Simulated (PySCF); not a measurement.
Work out the structure from these simulated measurements.

Formula: CCl3GaO.

- Rotational structure: rotational constants A, B, C: 1.079, 1.068, 1.054 GHz [PBE0-D3(BJ)/def2-SVP]
- Polarisability: 80.3 au [CAM-B3LYP/def2-SVPD]
- 13C NMR: chemical shifts (computed TMS as zero) by class: 173.4 (1 C) ppm [GIAO B3LYP/pcSseg-1 (pcSseg-2 on Ga)]
- Triplet: lowest triplet excitation (Tamm–Dancoff): 5.82 eV [TDA CAM-B3LYP/def2-SVPD]
- UV, first state: lowest singlet excitation: 6.17 eV (201 nm, f = 0.005) [TDDFT CAM-B3LYP/def2-SVPD]
- UV, strongest line: among the 15 lowest singlet transitions: S12 at 6.61 eV (187 nm, f = 0.052) [TDDFT CAM-B3LYP/def2-SVPD]
- Valence photoelectron: vertical ionisation energy: 11.49 eV [ΔSCF CAM-B3LYP/def2-SVPD]
- Dipole: 2.98 D [CAM-B3LYP/def2-SVPD]

Electronic properties: PySCF, gas phase, density fitting. Levels stand in brackets. Isolated species at its PBE0-D3(BJ)/def2-SVP geometry, gas phase. The calculation is non-relativistic and has no spin–orbit coupling, an omission that weighs most on gallium. Each NMR value is the plain mean over a class of atoms that symmetry, rotation or inversion makes alike.

Question: Give a SMILES that accounts for the data.

Answer: The one carbon: carbon bonded to Ga and O (173.4 ppm). The optimised geometry has point group C3v and is a symmetric top whose three constants happen to lie close together. Structure: Ga(CO)Cl3, `[O+]#[C-]->[Ga]([Cl])([Cl])[Cl]`. The assignments are read from this structure; whether some other isomer fits the data as well wasn't checked. NMR values of atoms bound to Ga lack the spin–orbit term that these neighbours bring.

Wall times with 6 atoms in the input: B3LYP/pcSseg-1 Ga:pcSseg-2 NMR shielding, 22 s; PBE0-D3(BJ)/def2-SVP geometry optimisation, 90 s; TDDFT CAM-B3LYP/def2-SVPD, 3.2 min. They ran on one thread of Intel Xeon Platinum 8259CL. Each time covers all that its run computed. The hosts were shared with other jobs.
